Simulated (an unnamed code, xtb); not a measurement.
# Relative energy of two structures of C2H6CuIn

Structure X is a singlet given by its coordinates and structure Y is a singlet given by its coordinates. Both are isolated molecules in the gas phase, relaxed with PBE0-D3(BJ)/def2-SVP.

X (Å):

```tsv
atom	x (Å)	y (Å)	z (Å)
C	-0.4907	-0.6682	-0.6210
C	-0.2249	0.1138	0.6610
Cu	-0.0903	2.0378	0.4819
In	2.2176	2.6333	-0.3404
H	-1.3506	-0.2686	-1.1834
H	0.3710	-0.6416	-1.3087
H	-1.0870	0.0175	1.3528
H	0.6328	-0.3183	1.2052
H	-0.7084	-1.7362	-0.4306
H	0.3139	3.5824	0.2508
```

Close contacts (Å): C1–C2 1.52, C2–Cu3 1.94, Cu3–In4 2.52, C1–H5 1.10, C1–H6 1.10, C1–H9 1.11, C2–H7 1.11, C2–H8 1.10, Cu3–H10 1.61, In4–H10 2.21.

Y (Å):

```xyz
10

C    -2.2181    0.1166    0.6731
C    -0.8873   -0.4327    1.1807
Cu    2.4121   -0.9752   -2.1294
In    0.6518   -0.6833   -0.3787
H    -2.9573    0.2255    1.4851
H    -2.1101    1.1121    0.2117
H    -2.6786   -0.5387   -0.0846
H    -1.0250   -1.4173    1.6628
H    -0.4592    0.2257    1.9578
H     3.5140   -1.1664   -3.1874
```

Close contacts (Å): C1–C2 1.53, C2–In4 2.21, Cu3–In4 2.50, C1–H5 1.10, C1–H6 1.10, C1–H7 1.10, C2–H8 1.10, C2–H9 1.10, Cu3–H10 1.54.

Estimate which is lower in electronic energy at CCSD(T)/def2-SVP + ΔMP2/def2-TZVPP, and by roughly how much.

The CCSD(T)/def2-SVP + ΔMP2/def2-TZVPP calculation puts structure X lower, by 53.4 kJ/mol.

The same difference at several levels:

```csv
level,geometry,E(Y) − E(X) (kJ/mol),departure from the last row (kJ/mol),"job, with rough time for the two"
PBE0-D3(BJ)/def2-SVP,PBE0-D3(BJ)/def2-SVP,+66.3,+12.9,"optimisation, 78 s"
HF/def2-SVP,PBE0-D3(BJ)/def2-SVP,+5.2,−48.2,part of the CCSD(T) run
MP2/def2-SVP,PBE0-D3(BJ)/def2-SVP,+75.5,+22.2,part of the CCSD(T) run
CCSD(T)/def2-SVP,PBE0-D3(BJ)/def2-SVP,+64.5,+11.1,single point
CCSD(T)/def2-SVP + ΔMP2/def2-TZVPP,PBE0-D3(BJ)/def2-SVP,+53.4,,"single point, 94 s"
```

None of the levels shown reverses the order. The largest departure from CCSD(T)/def2-SVP + ΔMP2/def2-TZVPP is that of HF/def2-SVP, 48.2 kJ/mol. Levels run at GFN2-xTB geometries aren't shown. The last row adds to CCSD(T) the change of the MP2 difference between the two basis sets, here −11.1 kJ/mol.

With harmonic frequencies from PBE0-D3(BJ)/def2-SVP (ideal gas, rigid rotor, one conformer each, 400 K, 1 atm): on the last row, ΔE + ΔZPE = +50.5 kJ/mol. A mode under 50 cm⁻¹ makes harmonic enthalpies and free energies unreliable, so none is given.

The T1 diagnostic of structures X and Y is large, so the coupled-cluster value is less sure. The correlated steps freeze 11 core orbitals; the filled d shell of In is correlated; the last core shell of Cu is correlated, in a basis made for valence electrons. Atoms past krypton carry core potentials in the def2 sets and no spin–orbit term is included. Programs: unnamed code; the last row on 2 threads of Arm Neoverse V2 on a shared host.

Cost: 14 timed runs behind this (inputs of 10 atoms), on 2 threads of Arm Neoverse V2. The machines were shared, and the unnamed code was a development build.
